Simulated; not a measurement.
Relaxed structures of CH$_{3}$BNS (charge -1), singlet (PBE0-D4/def2-TZVPD; forces vanish, vibrations not checked; lower isomers may exist, and structures with a doubtful reference or unclear bonds are left out; Å). Program: an electronic-structure code. Basis: def2-TZVPPD. Cores are frozen in the correlated methods.

**Question.** Rank them by CCSD(T) energy, lowest first, and give each one's height above the lowest. Links in brackets join atoms within 1.22 times the sum of their covalent radii (1.1 for two metals). (To be estimated.)
A.
CH₃BNS ([CH2][B][NH][S]), total charge -1
```
7
angstrom
C -0.5557 1.2942 0.3674
N 0.5169 -1.1231 -0.3976
B -0.0144 0.0463 0.0085
S 0.7203 -2.6334 0.4944
H -1.6107 1.5254 0.2529
H 0.0426 2.0796 0.8198
H 0.8614 -1.1888 -1.3431
```
B.
CH₃BNS ([CH][N][BH][SH]), total charge -1
```
7
angstrom
C -0.4662 1.4572 0.1672
N 0.1044 0.3923 -0.1855
B 0.5623 -0.7998 -0.6066
S 0.3256 -2.3835 0.3898
H -0.3908 -1.8496 1.3919
H 0.2326 2.0671 0.8095
H 1.1553 -0.9718 -1.6422
```
C.
CH₃BNS ([CH2][S]1[BH][N]1), total charge -1
```
7
angstrom
C -0.3807 1.3375 0.3732
N 0.6073 -1.5828 0.6605
B 0.4735 -1.3052 -0.6263
S 0.9217 0.2919 0.2593
H -1.2327 1.1748 -0.2831
H -0.6182 1.6975 1.3735
H 0.2292 -1.6138 -1.7571
```
D.
CH₃BNS ([CH2][N][BH][S]), total charge -1
```
7
angstrom
C -0.3902 1.1358 0.3638
N 0.5343 0.3522 0.0555
B 0.5065 -1.0170 -0.4268
S 0.2470 -2.4151 0.5909
H -1.4596 0.8736 0.2919
H -0.1764 2.1444 0.7473
H 0.7385 -1.0739 -1.6227
```

**Answer.** The calculation gives: D (0.0 kJ/mol), A (144.5 kJ/mol), B (150.3 kJ/mol), C (277.0 kJ/mol). Heights count from the lowest.

T1 diagnostic: at most 0.022.

For scale, one of the runs: CCSD(T)/def2-TZVPPD, 213 basis functions, launched by `dft run in.yaml --threads 2 --pin off --events-out ev --progress --plain --max-ram 4352MiB`. Hardware: 2 CPU threads of an Arm Neoverse V2, shared host. Wall time 94 s; peak host memory 3 GiB.
